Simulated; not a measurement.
AlMe2(OH) (C₂H₇AlO). Charge 0, multiplicity 1. Geometry PBE-D4/def2-SVP.

```xyz
11

Al    0.254    0.197    0.186
C     0.772   -1.578   -0.475
H     0.014   -2.027   -1.150
H     0.921   -2.283    0.372
H     1.738   -1.540   -1.022
C    -1.519    0.999   -0.077
H    -1.452    1.885   -0.746
H    -1.944    1.365    0.882
H    -2.250    0.297   -0.529
O     1.407    1.091    1.037
H     2.059    1.594    1.522
```

B3LYP takes the VWN-RPA correlation. HSE06 is defined as in plane-wave codes, on full-range PBE exchange.

(1) Estimate the orbital energies around the gap (eV) with BLYP-D4/def2-TZVP, B3LYP-D4/def2-TZVP, PBE0-D4/def2-TZVP, HSE06-D4/def2-TZVP, CAM-B3LYP-D4/def2-TZVP.

Results:

(1) 
```csv
orbital,BLYP-D4/def2-TZVP,B3LYP-D4/def2-TZVP,PBE0-D4/def2-TZVP,HSE06-D4/def2-TZVP,CAM-B3LYP-D4/def2-TZVP
HOMO−5,-9.04,-10.38,-10.63,-10.22,-12.11
HOMO−4,-9.02,-10.38,-10.62,-10.21,-12.09
HOMO−3,-7.83,-9.10,-9.35,-8.94,-10.83
HOMO−2,-7.15,-8.65,-8.92,-8.51,-10.49
HOMO−1,-7.12,-8.61,-8.87,-8.46,-10.44
HOMO,-5.93,-7.14,-7.36,-6.95,-8.74
LUMO,-0.59,-0.13,0.11,-0.25,0.99
LUMO+1,-0.55,-0.09,0.23,-0.14,1.01
LUMO+2,0.61,1.11,1.47,1.10,2.19
LUMO+3,1.12,1.56,1.88,1.52,2.57
LUMO+4,1.86,2.37,2.69,2.32,3.50
LUMO+5,2.15,2.63,2.95,2.58,3.73
```

Timing: 5 timed runs behind this (inputs of 11 atoms) took 1.3 to 2.7 s of wall time each (median 1.9 s), on 4 threads of Arm Neoverse V1. Of these: BLYP-D4/def2-TZVP single point, 1.3 s; B3LYP-D4/def2-TZVP single point, 1.6 s; CAM-B3LYP-D4/def2-TZVP single point, 1.9 s; PBE0-D4/def2-TZVP single point, 2.7 s. Each time covers all that its run computed. The hosts were shared, and the program was a development build.
